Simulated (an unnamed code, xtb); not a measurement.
One start relaxed at several levels (xtb for GFN2-xTB, else the unnamed code in def2-TZVP; the unnamed code runs unrestricted): GeH3O3 (intended: SMILES [OH][Ge]([OH])[OH]), every atom displaced at random, sigma 0.10 A.

```xyz
7

O      0.9226    -1.4069    -0.0299
Ge     0.2247     0.1148     0.5547
O     -1.4402     0.0193     0.6612
O      0.4982     1.3189    -0.7629
H      0.5268    -2.2325     0.3873
H     -2.0697     0.7931     0.3509
H      1.3375     1.3932    -1.1613
```
Charge 0, spin multiplicity 2.

Bonds are judged by distance (1.2 times the sum of covalent radii, 1.32 for bridging hydrogen, 1.5 where pieces are held stiffly; atoms across a flat four-ring of two O, N, S or halogen bridges, and doubly bridged s-block atoms, are not joined).

The multiplicity alone is fixed; the levels may sit in different spatial states.

```csv
level,first stationary point,lowering from it (kcal/mol),final structure,point group,Ge–O bonds (Å),O–H bonds (Å),lowest mode (cm⁻¹),"rough cost (core-s, shared machine)"
GFN2-xTB,minimum,0.0,same bonds,C3,1.799,0.955,151,-
PBE,minimum,0.0,same bonds,C3,1.809,0.974,105,300
PBE0,minimum,0.0,same bonds,C3,(withheld),(withheld),89,500
```

Question: Estimate the withheld PBE0 entries.

Answer: 
- PBE0, Ge–O bonds (Å): 1.778
- PBE0, O–H bonds (Å): 0.962

GFN2-xTB: This xTB method has no spin polarisation; the multiplicity only sets the occupations.
PBE, PBE0: At the end point <S²> = 0.75.
